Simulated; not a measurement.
Complexes of Ni with 8 d electrons: PBE-D4/def2-TZVP single points on relaxed structures, gas phase. HOMO and LUMO are taken over both spins. Singlets are spin-restricted. The spins of the ions were chosen, not always searched. Names give formal oxidation states. A dash marks a value that wasn't run or was left out as unsound. The structures are stationary points that may keep the symmetry of their start. Remarks come from the PBE and PBE0 runs and from stability tests at other levels; not every state was tested. HOMO above LUMO (over both spins in singlets and doublets, within one spin in higher multiplets; at PBE or PBE0), or a gap under 0.15 eV within one spin, warns that the state may not be the lowest or that an electron is smeared out.

Task: Estimate the order by gap (eV), lowest first.
A. Ni(bpy)Br2 (C10H8Br2N2Ni) (singlet)
B. cis-Ni(CN)2(CO)2 (NiC4N2O2) (singlet)
C. trans-[Ni(NH3)2(en)2]2+ (C4H22N6Ni²⁺) (triplet)
D. Ni(dadMe)Me2 (C6H14N2Ni) (singlet)
E. trans-NiH2(PH3)2 (NiP2H8) (singlet)
F. trans-NiCl2(PH3)2 (NiP2H6Cl2) (triplet; oxidised ion doublet)
G. [Ni(dmso-O)(H2O)5]2+ (C2H16NiO6S²⁺) (triplet)
H. [Ni(NH3)4]2+ (NiN4H12²⁺) (singlet)

Result: F (0.08), D (0.80), A (1.28), H (1.65), G (1.83), C (1.89), E (2.95), B (3.11).

In full:

```tsv
species	atoms	state	geometry	HOMO (eV)	LUMO (eV)	gap (eV)	vertical IE (eV)	lowest of the spins relaxed	point group (within 0.1 Å)	remarks
trans-NiH2(PH3)2 (NiP2H8)	11	singlet	PBE-D4/def2-SVP	-4.60	-1.65	2.95	8.14	singlet, of singlet/triplet	–	gap within one spin near zero at PBE or PBE0 (+1 doublet)
Ni(bpy)Br2 (C10H8Br2N2Ni)	23	singlet	r2SCAN-D4/def2-SVP	-4.86	-3.58	1.28	7.27	singlet, of singlet/triplet	C2v	triplet lower at PBE0, restricted SCF unstable in HF, gap within one spin near zero at PBE or PBE0 (+1 doublet), spin-contaminated (⟨S²⟩ up to 1.12) (+1 doublet)
trans-[Ni(NH3)2(en)2]2+ (C4H22N6Ni²⁺)	33	triplet	PBE-D4/def2-SVP	-12.01	-10.12	1.89	–	–	–	restricted SCF unstable in HF (singlet)
trans-NiCl2(PH3)2 (NiP2H6Cl2)	11	triplet; oxidised ion doublet	PBE-D4/def2-SVP	-5.17	-5.09	0.08	7.68	singlet (-0.82 eV), of singlet/triplet	–	singlet lower at PBE0, near-degenerate levels, spin-contaminated (⟨S²⟩ up to 0.86) (+1 doublet), restricted SCF unstable in HF (singlet)
[Ni(dmso-O)(H2O)5]2+ (C2H16NiO6S²⁺)	26	triplet	PBE-D4/def2-SVP	-13.23	-11.41	1.83	–	–	–	restricted SCF unstable in HF (singlet)
Ni(dadMe)Me2 (C6H14N2Ni)	23	singlet	PBE-D4/def2-SVP	-4.13	-3.34	0.80	7.01	singlet, of singlet/triplet	–	restricted SCF unstable in HF
[Ni(NH3)4]2+ (NiN4H12²⁺)	17	singlet	PBE0-D4/def2-SVP	-14.17	-12.52	1.65	18.25	singlet, of singlet/triplet	–	restricted SCF unstable
NiCl2	3	triplet	PBE-D4/def2-TZVP	-6.99	-6.18	0.81	–	–	D∞h	HOMO above LUMO (singlet), restricted SCF unstable (singlet)
cis-Ni(CN)2(CO)2 (NiC4N2O2)	9	singlet	PBE0-D4/def2-SVP	-7.78	-4.67	3.11	10.72	singlet, of singlet/triplet	C2v	gap within one spin near zero at PBE or PBE0 (+1 doublet)
```

The gap (eV) runs from 0.08 (trans-NiCl2(PH3)2) to 3.11 (cis-Ni(CN)2(CO)2). The vertical IE (eV) runs from 7.01 (Ni(dadMe)Me2) to 18.25 ([Ni(NH3)4]2+).

Wall time of the runs, where recorded: PBE-D4/def2-TZVP single point (25 runs, 3 to 33 atoms), 1.6 to 48 s each on 2 to 8 threads; PBE-D4/def2-TZVP relaxation (3 atoms), 12 s on 2 threads; PBE0-D4/def2-TZVP single point (9 runs, 3 to 33 atoms), 2.2 to 89 s each on 2 to 8 threads; PBE0-D4/def2-SVP relaxation (2 runs, 9 to 17 atoms), 9.5 to 27 s each on 4 threads; PBE-D4/def2-SVP relaxation (5 runs, 11 to 33 atoms), 19 to 83 s each on 2 to 8 threads; r2SCAN-D4/def2-SVP relaxation (23 atoms), 27 s on 8 threads. They ran on various AMD EPYC, Arm Neoverse and Intel Xeon processors. Launch command of the longest: `dft run in.yaml --threads 4 --pin off --events-out ev --progress --plain --max-ram 9574MiB`. This isn't a like-for-like benchmark. The hosts were shared, and the program was a development build.
